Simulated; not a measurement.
Results of a calculation; reference values are marked as such.
All-electron atom: Th I in [Rn] 6d2 7s1.5 7p0.5 (fractional occupations, a model configuration). Level of theory: Dirac Kohn-Sham, PBE, spin-unpolarised, spherical densities, finite nucleus; open shells fill j = l - 1/2 first; Fermi nuclear charge, rms radius 5.7848 fm (a radial shooting solver on a logarithmic mesh with Libxc functionals).

Spin-orbit splittings of the eigenvalues, e(l+1/2) - e(l-1/2), with zeta = 2 splitting/(2l+1) and mean radii in bohr:

shell	occ.	splitting (eV)	zeta (eV)	<r> j=l-1/2	<r> j=l+1/2
2p	6	3433	2288	0.04746	0.05741
3p	6	786.1	524.1	0.1430	0.1610
3d	10	161.4	64.54	0.1390	0.1443
4p	6	202.6	135.1	0.3303	0.3663
4d	10	37.48	14.99	0.3643	0.3752
4f	14	9.555	2.730	0.3676	0.3731
5p	6	46.40	30.93	0.7288	0.8077
5d	10	6.833	2.733	0.9136	0.9419
6p	6	7.809	5.206	1.721	1.946
6d	2	0.5244	0.2097	3.043	3.216
7p	0.5	0.6003	0.4002	5.308	6.185

Run time: the run behind this took 0.27 s of wall time on one thread (processor not recorded).
